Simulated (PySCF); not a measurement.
# Finite-field polarisability of Ge⁺ (germanium, charge +1)

[Ar] 3d10 4s2 4p1, 2P determinant. All numbers are calculated (PySCF 2.14, a scalar-relativistic core potential, in aug-cc-pVDZ-PP with ECP10MDF). Frozen: 3s2 3p6 3d10. Energy changes in a uniform field (μhartree):

| axis | F (au) | HF | MP2 | CCSD | CCSD(T) |
| --- | --- | --- | --- | --- | --- |
| x | 0.0033 | -103.082 | -100.449 | -98.399 | -98.382 |
| x | 0.0066 | -412.370 | -401.840 | -393.644 | -393.574 |
| y | 0.003 | -98.919 | -97.410 | -95.597 | -95.574 |
| y | 0.006 | -395.985 | -389.960 | -382.706 | -382.618 |

By symmetry the remaining axis equals x.

Question: Derive α along x at CCSD(T) from the two fields.

Answer: With ΔE = −αF²/2 − γF⁴/24, α = −(16 ΔE(F) − ΔE(2F))/(6F²) = 18.07 bohr³.

Question: And the mean polarisability at each level?

Answer: The components xx, yy, zz at CCSD(T) are 18.07, 21.23, 18.07, the third axis being equal by symmetry to one of the two computed. Means: HF 19.95, MP2 19.51, CCSD 19.13, CCSD(T) 19.12 bohr³.

A double-zeta set is small for polarisabilities.
